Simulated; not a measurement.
`N[SiH2][O][GeH3]` + `C[Si](N)(Cl)Cl` → `N[SiH2][Si](N)(Cl)Cl` + `C[O][GeH3]`  (redistribution)

Program: an electronic-structure code. Geometries: PBE0-D4/def2-TZVP. ΔE: electronic, gas phase. CCSD(T)/CBS is the MP2 limit (def2-TZVPP, def2-QZVPP) plus CCSD(T) − MP2 in def2-TZVPP, frozen cores. DFT in def2-TZVPP. For Ge outer-core shells are correlated without core-valence functions, which leaves a few kJ/mol of doubt a bond. Scalar relativity is left out up to krypton. Each species was taken in one conformer, which may not be the lowest.

| level | ΔE (kJ/mol) |
| --- | --- |
| ωB97X-V | 229.4 |
| ωB97M-V | 240.5 |
| MP2/def2-TZVPP | 250.0 |
| CCSD/CBS(def2) | 242.0 |

Problem. What does CCSD(T)/CBS give? (An estimate is asked.)

Solution. Computed: +239.1 kJ/mol. The listed levels differ from it by -9.7, 1.4, 10.9, 2.9 kJ/mol.

Largest T1 diagnostic among the species: 0.012.

From PBE to PBE0 (25 % exact exchange), in def2-TZVPP and without D4, ΔE moves by +12.5 kJ/mol. The D4 term adds −3.6 kJ/mol with B3LYP and −2.2 kJ/mol with PBE0; it sums over pairs of atoms, weighted by their polarisabilities, and B3LYP, whose exchange is more repulsive, gets the larger term.

B3LYP here is the variant with VWN-RPA as its local correlation; programs differ in this.

CCSD(T)/CBS has its own doubt, a few kJ/mol and more with outer-core shells, so smaller differences from it don't rank the levels.

Wall times of runs on species here (9 to 12 atoms): PBE0-D4/def2-TZVPP single point (4 runs), 1.7 to 6.5 s each on 2 to 4 threads, plus one NVIDIA H100 GPU for one of the runs; PBE0-D4/def2-TZVP vibrational analysis (2 runs), 64 s to 2.9 min each on 2 to 4 threads. They ran on various AMD EPYC and Arm Neoverse processors (where recorded). Some hosts and some GPUs were shared, so the times are rough. The program was a development build.
